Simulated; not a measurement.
The cobalt ion Co14+, configuration [Ne] 3s2 3p1 (the NIST ground configuration).

Method: non-relativistic Kohn-Sham, PBE, spin-polarised, spherical densities, point nucleus; open shells are filled with parallel spins first; computed with a radial shooting solver on a logarithmic mesh with Libxc functionals.

Energy parts (eV):
| part | energy |
|---|---|
| total | -35150.272 |
| kinetic | 35136.642 |
| electron-nucleus | -77393.162 |
| Hartree | 8345.611 |
| exchange-correlation | -1239.364 |

Orbitals (lengths in bohr, moments of r in powers of bohr; r(90%) holds 90 % of the orbital's charge):
orbital  occ.  eigenvalue (eV)       <r^4>  r(90%)     <r^2>
1s up       1        -7971.619  0.00004800   0.101  0.004339
1s down     1        -7970.796  0.00004799   0.101  0.004339
2s up       1        -1320.711     0.01019   0.395   0.07706
2s down     1        -1319.955     0.01015   0.395   0.07697
2p up       3        -1207.958    0.007383   0.364   0.06092
2p down     3        -1206.930    0.007361   0.364   0.06088
3s up       1        -460.1677      0.3639   0.961    0.4977
3s down     1        -455.8505      0.3674   0.964    0.4996
3p up       1        -424.5205      0.3649   0.965    0.4897
3p down     0        -420.2911      0.3688   0.968    0.4916

The highest occupied level is 3p up at -424.52 eV. For comparison, the ionisation energy in NIST's Atomic Spectra Database is 441 eV (semi-empirical). In exact Kohn-Sham theory the highest level is minus the ionisation energy, but local and semilocal functionals leave it too shallow, through self-interaction and a potential that decays too fast; potentials with the right tail come closer. Spin moment in Bohr magnetons: 1. Summed over all electrons, <r^2> = 2.015 bohr^2, which gives a Langevin (diamagnetic) susceptibility term of -1.6 x 10^-6 cm^3/mol. The density falls to 0.001 e/bohr^3 at r = 1.56 bohr.

Run time: the calculation behind this needed 5.7 s on one thread (processor not recorded).
